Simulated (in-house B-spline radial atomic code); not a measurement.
Sg2+: [Rn] 5f14 6d3 7s1

Level of theory: Dirac-Kohn-Sham relativistic LDA, spherical fractional occupations, Fermi nucleus of rms radius 5.96664 fm; calculated with an all-electron radial atomic-structure program (B-spline basis).

Effective charges: Z_r = [3n² - l(l+1)]/(2<r>) from the radius, Z_e = n√(-2ε) from the energy, and Slater's rules. Values are occupation-weighted means over j. An effective charge above Z reflects the relativistic contraction of the inner shells.

```json
{"shell": "1s", "electrons": "2", "ε (eV)": "-163700", "<r> (bohr)": "0.01095", "Z_r": "137.03", "Z_e": "109.69", "Slater": "105.70"}
{"shell": "2s", "electrons": "2", "ε (eV)": "-32423", "<r> (bohr)": "0.04496", "Z_r": "133.44", "Z_e": "97.63", "Slater": "101.85"}
{"shell": "2p", "electrons": "6", "ε (eV)": "-26279", "<r> (bohr)": "0.04365", "Z_r": "114.55", "Z_e": "87.90", "Slater": "101.85"}
{"shell": "3s", "electrons": "2", "ε (eV)": "-8564.4", "<r> (bohr)": "0.1181", "Z_r": "114.26", "Z_e": "75.27", "Slater": "94.75"}
{"shell": "3p", "electrons": "6", "ε (eV)": "-6876", "<r> (bohr)": "0.1244", "Z_r": "100.52", "Z_e": "67.44", "Slater": "94.75"}
{"shell": "3d", "electrons": "10", "ε (eV)": "-5359", "<r> (bohr)": "0.1161", "Z_r": "90.41", "Z_e": "59.54", "Slater": "84.85"}
{"shell": "4s", "electrons": "2", "ε (eV)": "-2374.7", "<r> (bohr)": "0.2539", "Z_r": "94.54", "Z_e": "52.85", "Slater": "78.25"}
{"shell": "4p", "electrons": "6", "ε (eV)": "-1816", "<r> (bohr)": "0.277", "Z_r": "83.02", "Z_e": "46.21", "Slater": "78.25"}
{"shell": "4d", "electrons": "10", "ε (eV)": "-1258.7", "<r> (bohr)": "0.2894", "Z_r": "72.58", "Z_e": "38.47", "Slater": "66.85"}
{"shell": "4f", "electrons": "14", "ε (eV)": "-771.52", "<r> (bohr)": "0.277", "Z_r": "64.98", "Z_e": "30.12", "Slater": "55.45"}
{"shell": "5s", "electrons": "2", "ε (eV)": "-589.49", "<r> (bohr)": "0.508", "Z_r": "73.83", "Z_e": "32.91", "Slater": "48.35"}
{"shell": "5p", "electrons": "6", "ε (eV)": "-403", "<r> (bohr)": "0.575", "Z_r": "63.47", "Z_e": "27.21", "Slater": "48.35"}
{"shell": "5d", "electrons": "10", "ε (eV)": "-209.96", "<r> (bohr)": "0.6638", "Z_r": "51.97", "Z_e": "19.64", "Slater": "34.85"}
{"shell": "6s", "electrons": "2", "ε (eV)": "-107.62", "<r> (bohr)": "1.087", "Z_r": "49.69", "Z_e": "16.87", "Slater": "16.35"}
{"shell": "6p", "electrons": "6", "ε (eV)": "-61.397", "<r> (bohr)": "1.352", "Z_r": "39.20", "Z_e": "12.75", "Slater": "16.35"}
{"shell": "5f", "electrons": "14", "ε (eV)": "-47.768", "<r> (bohr)": "0.8648", "Z_r": "36.43", "Z_e": "9.37", "Slater": "23.45"}
{"shell": "7s", "electrons": "1", "ε (eV)": "-21.993", "<r> (bohr)": "2.667", "Z_r": "27.56", "Z_e": "8.90", "Slater": "4.65"}
{"shell": "6d", "electrons": "3", "ε (eV)": "-20.519", "<r> (bohr)": "2.063", "Z_r": "24.72", "Z_e": "7.37", "Slater": "5.30"}
```

The least bound orbital is 6d5/2 at -19.82 eV, while the most diffuse is 7s1/2 (<r> = 2.667 bohr against 2.112 bohr): energy order and size order differ.

Spin-orbit splittings of the orbital energies (j = l + 1/2 above j = l - 1/2 when positive): 2p 7822 eV, 3p 1870 eV, 3d 343.8 eV, 4p 521.6 eV, 4d 89.56 eV, 4f 25.82 eV, 5p 143.1 eV, 5d 20.94 eV, 6p 25 eV, 5f 3.715 eV, 6d 1.746 eV.

For the 1s electron the small component carries 17.7 % of the norm, the zero-frequency Breit interaction raises the level by 842.7 eV, self-energy by 636.5 eV, and vacuum polarisation lowers it by 200.2 eV.

Cost: the calculation behind this needed 1.8 s of wall time on one thread (processor not recorded).
